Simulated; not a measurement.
Results of a calculation; reference values are marked as such.
Valence configurations of Bh I (all share [Rn]). Code: a radial shooting solver on a logarithmic mesh with Libxc functionals. Model: scalar-relativistic Kohn-Sham, SCAN, spin-polarised, spherical densities, finite nucleus; open shells are filled with parallel spins first (spin-orbit coupling, left out, can overturn this in heavy ions); meta-GGA in the generalised Kohn-Sham scheme; Fermi nuclear charge, rms radius 5.97 fm (estimated from 0.836 A^(1/3) + 0.57 fm). Energies are relative to 5f14 6d5 7s2; eigenvalues in eV for spin up.

| valence | E (eV) | moment (Bohr magnetons) | e(5f) | e(6d) | e(7p) | e(7s) |
|---|---|---|---|---|---|---|
| 5f14 6d5 7s2 | 0.000 | 5 | -36.405 | -5.490 | - | -8.175 |
| 5f14 6d5.5 7s1.5 | 1.592 | 5 | -35.722 | -5.070 | - | -7.971 |
| 5f14 6d5 7s1.5 7p0.5 | 2.138 | 6 | -37.363 | -6.413 | -2.087 | -8.983 |
| 5f14 6d6 7s1 | 3.012 | 5 | -35.070 | -4.682 | - | -7.779 |
| 5f14 6d5 7s1 7p1 | 3.842 | 7 | -38.181 | -7.218 | -2.611 | -9.640 |
| 5f14 6d4 7s2 7p1 | 4.676 | 5 | -39.944 | -8.015 | -2.700 | -10.050 |
| 5f14 6d7 | 8.428 | 3 | -33.964 | -3.900 | - | - |
| 5f13 6d5 7s2 7p1 | 38.114 | 7 | -46.091 | -9.216 | -2.757 | -10.397 |
| 5f13 6d4 7s2 7p2 | 45.416 | 7 | -49.858 | -11.906 | -3.678 | -12.220 |
| 5f12 6d7 7s2 | 73.729 | 5 | -48.484 | -6.933 | - | -8.275 |

NIST lists [Rn] 5f14 6d5 7s2 as the ground configuration; this level of theory agrees among the configurations tried. The energies are those of spherical high-spin densities, not of single terms.

Cost: 10 timed runs behind this took 0.31 to 1.4 s of wall time each (median 0.45 s), on one thread (processor not recorded).
